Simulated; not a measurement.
Reactions of `N[AsH][TeH]`.

Computed with an electronic-structure code on PBE0-D4/def2-TZVP structures; ΔE is electronic, products minus reactants. CBS: MP2 limit from def2 TZ/QZ plus the TZ coupled-cluster correction, frozen cores. This one scheme is used for every species, atoms too. DFT in def2-TZVPP. B3LYP here is the variant with VWN-RPA as its local correlation; programs differ in this. No spin–orbit coupling; open shells (•) take unrestricted orbitals. Spin–orbit coupling would lower the free atoms: strongly for Te. def2 core potentials past Kr. Bonds to As, Te are less sure, by a few kJ/mol each and by 10 to 20 or more in all where they break to atoms, as the def2 sets lack core-valence functions. Scalar relativity is left out up to krypton. One conformer a species, not always the lowest.

```
                                    reaction  B3LYP-D4 (kcal/mol)  ωB97M-V (kcal/mol)  ωB97X-V (kcal/mol)  r2SCAN-D4 (kcal/mol)  CCSD(T)/CBS(def2) (kcal/mol)
      `N[AsH][TeH]` + H₂S → `N[AsH]S` + H₂Te                  8.6                 7.1                 6.8                   8.2                           8.7
    `N[AsH][TeH]` + `CC` → `CC[AsH]N` + H₂Te                 23.2                20.3                19.6                  22.8                          20.8
      `N[AsH][TeH]` + BH₃ → `B[AsH]N` + H₂Te                 12.0                 9.8                 9.2                   9.4                          10.0
       `N[AsH][TeH]` → As• + 4 H• + N• + Te•                446.2               438.7               445.9                 437.9                         442.7
`N[AsH][TeH]` + SiH₄ → `N[AsH][SiH3]` + H₂Te                 11.7                 9.6                 9.0                  10.8                          10.4
      `N[AsH][TeH]` + H₂O → `N[AsH]O` + H₂Te                 13.9                11.7                10.6                  13.6                          14.7
  `N[AsH][TeH]` + CH₃NH₂ → `CN[AsH]N` + H₂Te                 20.8                18.7                18.0                  20.7                          19.9
```

Largest T1 diagnostic: 0.014, for `B[AsH]N`.

Wall-clock times of runs on species here (3 to 12 atoms): PBE0-D4/def2-TZVPP single point (14 runs), 0.2 to 4 s each; r2SCAN-D4/def2-TZVPP single point (14 runs), 0.45 to 6.5 s each; B97M-V/def2-TZVPP single point (13 runs), 0.55 to 14 s each; wB97M-V/def2-TZVPP single point (14 runs), 0.55 to 16 s each; PBE0-D4/def2-TZVP relaxation (14 runs), 0.6 to 47 s each; CCSD(T)/def2-TZVPP single point (14 runs), 0.3 s to 4.3 min each. They ran on 2 to 4 threads of Arm Neoverse V1 or Arm Neoverse V2 (where recorded). Some hosts were shared, so the times are rough. The program was a development build.
